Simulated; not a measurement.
Reactions of BH8NSi2 (`NB[SiH2][SiH3]`).

Isolated molecules relaxed with PBE0-D4/def2-TZVP; ΔE leaves out vibrations. CCSD(T)/CBS adds triple-zeta CCSD(T) − MP2 to the extrapolated MP2 energy (def2 sets, frozen cores). This one scheme is used for every species. For Se outer-core shells are correlated without core-valence functions, which leaves a few kJ/mol of doubt a bond. Scalar relativity is left out up to krypton. Each species was taken in one conformer, which may not be the lowest.

| reaction | CCSD(T)/CBS(def2) (kJ/mol) |
| --- | --- |
| `NB[SiH2][SiH3]` + `OCF` → `NBOCF` + `[SiH3][SiH3]` | -123 |
| `NB[SiH2][SiH3]` + CH₃SH → `CS[SiH2][SiH3]` + `BN` | ? |
| `NB[SiH2][SiH3]` + `OBO` → `OBO[SiH2][SiH3]` + `BN` | -91 |
| `NB[SiH2][SiH3]` + H₂ → `B[SiH2][SiH3]` + NH₃ | 128 |
| `NB[SiH2][SiH3]` + NH₃ → `NB[SiH2]N` + SiH₄ | ? |
| `NB[SiH2][SiH3]` + H₂Se → `NB[SeH]` + `[SiH3][SiH3]` | -73 |
| `NB[SiH2][SiH3]` + HCl → `[SiH3][SiH2]BCl` + NH₃ | 48 |
| `NB[SiH2][SiH3]` + `CCN` → `CCNBN` + `[SiH3][SiH3]` | ? |
| `NB[SiH2][SiH3]` + H₂Se → `NB[SiH2][SeH]` + SiH₄ | -59 |
| `NB[SiH2][SiH3]` + `N=CO` → `NB/N=C/O` + `[SiH3][SiH3]` | -77 |

Question: Fill in the missing values. (Estimate.)

Answer: The calculation gave: `NB[SiH2][SiH3]` + CH₃SH → `CS[SiH2][SiH3]` + `BN`: -68.0 kJ/mol; `NB[SiH2][SiH3]` + NH₃ → `NB[SiH2]N` + SiH₄: -23.9 kJ/mol; `NB[SiH2][SiH3]` + `CCN` → `CCNBN` + `[SiH3][SiH3]`: -106.2 kJ/mol.

Largest T1 diagnostic: 0.015, for `NB/N=C/O`.

Wall-clock times of runs on species here (2 to 14 atoms): PBE0-D4/def2-TZVP relaxation (23 runs), 0.15 to 55 s each; PBE0-D4/def2-TZVP vibrational analysis (17 runs), 0.15 s to 3.2 min each. They ran on 2 to 4 threads of various AMD EPYC, Arm Neoverse and Intel Xeon processors (where recorded). Some hosts were shared, and the program was a development build.
